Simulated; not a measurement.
```xyz
7

F    -1.9450    0.1224   -0.2899
C    -0.6478    0.3566   -0.5777
F    -0.6199    1.2403   -1.6105
Ga    0.8366    0.4433    0.7253
Sb    0.6492   -1.4574   -1.0021
H     1.4604    0.9698    2.0444
H     0.2665   -1.6750    0.7105
```

Charge 0, multiplicity 1. Sb: def2 effective core potential.

(1) List the ωB97M-V/def2-TZVPP orbital energies in eV. (An estimate is asked.)

Results:

(1) The calculation gave: Occupied: -10154.31, -1257.81, -1112.00, -1111.92, -1111.87, -677.85, -677.81, -285.62, -159.72, -155.14, -111.23, -111.11, -111.06, -107.63, -107.43, -107.33, -38.60, -38.54, -38.49, -38.41, -38.40, -37.64, -36.13, -26.74, -26.63, -26.56, -26.51, -26.45, -21.76, -19.12, -17.73, -16.96, -16.08, -14.60, -14.39, -14.02, -12.61, -11.39, -8.69, -8.09. Lowest empty: -0.31, 0.28, 1.02, 2.00, 2.24, 3.30, 3.84, 4.33.

Wall-clock times of runs on this molecule (7 atoms): B97M-V/def2-TZVPP single point, 9 s; wB97M-V/def2-TZVPP single point, 15 s. They ran on 4 threads (processor not recorded). The program was a development build.
